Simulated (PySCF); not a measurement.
# NMR data sheet: C4H3F3O2

- Formula: C4H3F3O2
- SMILES: O=COCC(F)=C(F)F
- Point group of the computed structure: C1
- Degrees of unsaturation: 2
- Carbon signals: 4
- Proton signals: 2

Structure with atom numbers: `[O:1]=[CH:2][O:3][CH2:4][C:5]([F:6])=[C:7]([F:8])[F:9]` (H(Xn): hydrogen on atom n).

[PySCF 2.14: GIAO PBE0/pcSseg-1 shieldings; GFN2-xTB geometry; no relativistic terms; fast rotation and ring inversion assumed for equivalent nuclei; no solvent model; a single conformation]

Referencing at the same level of theory: ¹H (31.72 ppm) and ¹³C (186.93 ppm) against TMS; ¹⁹F (170.95 ppm) vs CFCl3; ¹⁷O (336.08 ppm) against H2O.

| carbon | δC, type | δH (multiplicity) | HMBC from (2–3 bonds) | span of the C tensor (ppm) |
| --- | --- | --- | --- | --- |
| C2 | 165.3, CH | 8.08 (s) | H(C4) | 160 |
| C4 | 62.5, CH2 | 5.02 (m) | H(C2) | 60 |
| C5 | 134.1, C | – | H(C4) | 73 |
| C7 | 168.2, C | – | H(C4) | 102 |

Other nuclei:
| atoms | nucleus | environment | δ (ppm) | σ (ppm) |
| --- | --- | --- | --- | --- |
| F8 | ¹⁹F | vinylic fluorine | -101.0 | 271.9 |
| F9 | ¹⁹F | vinylic fluorine | -112.3 | 283.2 |
| F6 | ¹⁹F | vinylic fluorine | -201.5 | 372.4 |
| O1 | ¹⁷O | ester carbonyl oxygen | 458.6 | -122.5 |
| O3 | ¹⁷O | ester alkoxy oxygen | 205.1 | 131.0 |

- Carbon types of the structure: 2 × C, 1 × CH, 1 × CH2, which accounts for all hydrogens.
- δC 168.2, 134.1: fully substituted alkene carbon.
- δC 165.3: ester carbonyl carbon; lone-pair donation from the attached heteroatom keeps it upfield of a ketone carbonyl.
- δC 62.5: allylic sp3 CH2 bonded to O; the inductive effect lowers its shielding.
- δH 8.08: hydrogen on an ester carbonyl carbon.
- δH 5.02: hydrogen on an allylic sp3 CH2 bonded to O; its carbon carries O, which withdraws density.

Splittings by ¹⁹F in the carbon and heteronuclear signals aren't shown, as no couplings were computed. Shifts are as computed. Against solution values, carbons near 30 ppm lie about +3 ppm off and those near 130 ppm about +5 ppm. Of 1211 compounds with measured shifts, 218 miss one by over three times the rms of a fit or turn the order of signals round; such compounds aren't used in these exercises. Unscaled 19F shifts against computed CFCl3 carry errors that often reach 10 to 50 ppm. Unscaled 17O shifts of doubly bonded oxygen tend to come out too high, by tens of ppm or more. Experimental scales use liquid or dissolved standards, which lie at an offset from isolated H2O (liquid H2O: subtract about 36 ppm). Multiplicities follow the n + 1 count of equivalent neighbours, as no J values were calculated; m marks all less simple cases, F and P coupling included.

Cost: the PBE0/pcSseg-1 NMR shielding run behind this (12 atoms in its input) took 37 s of wall time on one thread (processor not recorded).
